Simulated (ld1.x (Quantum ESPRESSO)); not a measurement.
# Logarithmic derivatives: O (Z = 8), PAW

```json
{
  "Element": "O",
  "Generator": "ld1.x (Quantum ESPRESSO) 7.5",
  "Type": "PAW",
  "Functional": "PBE",
  "Relativity": "non-relativistic",
  "Frozen core": "[He]",
  "Valence charge": "6",
  "Reference configuration": "2s2 2p4",
  "Partial waves": "2s (bound): rcut 0.55, rcutus 0.65 bohr; 2s channel at 1.15 Ry: rcut 0.55, rcutus 0.65 bohr; 2p (bound): rcut 1.75, rcutus 2.35 bohr; 2p channel at 1.45 Ry: rcut 1.75, rcutus 2.35 bohr",
  "Local potential": "all-electron potential smoothed inside 2.00 bohr (lloc = -1)",
  "Core correction": "Bessel-smoothed model core, default radius (core density twice the valence density)",
  "Augmentation charge": "GAUSS, radius 0.50 bohr"
}
```

The phase is arctan(r·u′/u) with u = r·R(r), unwrapped; energies in Ry, scanned from -4 to 5 Ry. A pole is an energy at which the radial function vanishes at the test radius. The pseudo phase is shifted by a multiple of π to meet the all-electron one at the reference energy, and phase errors are pseudo minus all-electron; the curves can meet again beyond the range given. Levels narrower than the energy grid can be missing from the lists of poles.

```csv
channel,radius (bohr),reference energy (Ry),"poles, all-electron","poles, pseudo",unbroken range about the reference energy with phases within 0.05 rad,phase error 1 Ry above the reference energy (rad)
s,2.56,-1.76,"-1.64, 3.94","-1.64, 3.85",below 4.9,-0.000
p,2.56,-0.66,"-0.47, 4.20",-0.47,below 4.1,+0.008
```

Phases in the p channel:

| E (Ry) | all-electron | pseudo |
| --- | --- | --- |
| -4.00 | 1.373 | 1.378 |
| -3.76 | 1.366 | 1.372 |
| -3.52 | 1.359 | 1.365 |
| -3.28 | 1.350 | 1.357 |
| -3.04 | 1.341 | 1.348 |
| -2.80 | 1.330 | 1.337 |
| -2.56 | 1.318 | 1.325 |
| -2.32 | 1.302 | 1.310 |
| -2.08 | 1.284 | 1.292 |
| -1.84 | 1.259 | 1.268 |
| -1.60 | 1.224 | 1.234 |
| -1.36 | 1.169 | 1.179 |
| -1.12 | 1.056 | 1.069 |
| -0.88 | 0.634 | 0.652 |
| -0.64 | -1.208 | -1.207 |
| -0.40 | -1.638 | -1.634 |
| -0.16 | -1.767 | -1.760 |
| 0.08 | -1.847 | -1.840 |
| 0.32 | -1.921 | -1.913 |
| 0.56 | -2.005 | -1.998 |
| 0.80 | -2.118 | -2.111 |
| 1.04 | -2.287 | -2.282 |
| 1.28 | -2.571 | -2.569 |
| 1.52 | -3.038 | -3.037 |
| 1.76 | -3.595 | -3.587 |
| 2.00 | -4.000 | -3.982 |
| 2.24 | -4.237 | -4.213 |
| 2.48 | -4.379 | -4.352 |
| 2.72 | -4.472 | -4.442 |
| 2.96 | -4.537 | -4.505 |
| 3.20 | -4.586 | -4.552 |
| 3.44 | -4.625 | -4.587 |
| 3.68 | -4.657 | -4.616 |
| 3.92 | -4.684 | -4.639 |
| 4.16 | -4.709 | -4.659 |
| 4.40 | -4.731 | -4.676 |
| 4.64 | -4.753 | -4.691 |
| 4.88 | -4.774 | -4.704 |

Run time: the calculation behind this took 3 s (wall time) on one thread (processor not recorded).
